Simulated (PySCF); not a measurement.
Proton-shift isomers of O=C1CC=CC1. All species are isolated molecules in the gas phase. One relaxed conformer stands for each flexible species; it need not be the lowest. Strings in code marks are SMILES.

Quantity: electronic energy of isomers of C5H6O relative to `O=C1C=CCC1`, in kcal/mol.

Case: `O=C1CC=CC1`. Geometry of `O=C1CC=CC1` (neutral, multiplicity 1, Å):

```xyz
12

O      0.3740    -2.3333     0.3371
C      0.1857    -1.1585     0.1674
C      1.2335    -0.0502     0.3143
C      0.4653     1.1986    -0.0085
C     -0.8100     0.9518    -0.3022
C     -1.1437    -0.5103    -0.2333
H      1.6478    -0.0644     1.3272
H      2.0714    -0.2408    -0.3637
H      0.9144     2.1824     0.0014
H     -1.5379     1.7078    -0.5634
H     -1.9120    -0.7534     0.5073
H     -1.4884    -0.9298    -1.1836
```

Problem. Give the electronic energy of isomers of C5H6O relative to `O=C1C=CCC1` at the level ωB97X-D3(BJ)/def2-TZVP // B3LYP-D3(BJ)/def2-TZVP (PySCF).

Solution. 3.95 kcal/mol.
